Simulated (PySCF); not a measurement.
From results back to the method.

C4H6FGa.
Geometry (PBE0-D3(BJ)/def2-SVP, Å), atoms numbered from 1 in this order:
```xyz
12
C4H6FGa angstrom
F     -3.096    1.182   -0.669
Ga    -1.454    0.658   -0.340
C      0.234    1.601   -0.349
C      1.136    0.663   -0.001
C      0.769   -0.777    0.306
C     -0.723   -1.106    0.136
H      0.537    2.629   -0.554
H      2.206    0.903    0.085
H      1.103   -0.989    1.338
H      1.398   -1.428   -0.326
H     -1.171   -1.538    1.042
H     -0.898   -1.826   -0.679
```

The closed-shell ground state was solved 4 times with PySCF (density fitting, gas phase), always with PBE0, in these basis sets: STO-3G, pcSseg-0, pcSseg-1 and pcSseg-2. The calculation is non-relativistic and has no spin–orbit coupling, an omission that weighs most on gallium.

```json
{"row": "P", "total energy (Eh)": "-2180.3552", "HOMO (eV)": "-7.55", "LUMO (eV)": "-1.03", "dipole (D)": "2.96"}
{"row": "Q", "total energy (Eh)": "-2154.3200", "HOMO (eV)": "-1.69", "LUMO (eV)": "1.13", "dipole (D)": "0.79"}
{"row": "R", "total energy (Eh)": "-2179.9880", "HOMO (eV)": "-7.61", "LUMO (eV)": "-1.01", "dipole (D)": "2.80"}
{"row": "S", "total energy (Eh)": "-2177.4433", "HOMO (eV)": "-7.66", "LUMO (eV)": "-0.86", "dipole (D)": "2.55"}
```

Problem. Which basis belongs to which row?

Solution. P = pcSseg-2, Q = STO-3G, R = pcSseg-1, S = pcSseg-0. From the lowest total energy up: pcSseg-2 (327 functions) 0 eV; pcSseg-1 (156 functions) +9.99 eV; pcSseg-0 (82 functions) +79.24 eV; STO-3G (49 functions) +708.46 eV.

Wall-clock times with 12 atoms in the input: PBE0/STO-3G NMR shielding, 7.2 s; PBE0/pcSseg-0 NMR shielding, 8.1 s; PBE0/pcSseg-1 NMR shielding, 23 s; PBE0/pcSseg-2 NMR shielding, 67 s. They ran on one thread of Arm Neoverse V1. The times give a sense of scale, and aren't a controlled comparison. The hosts were shared with other jobs.
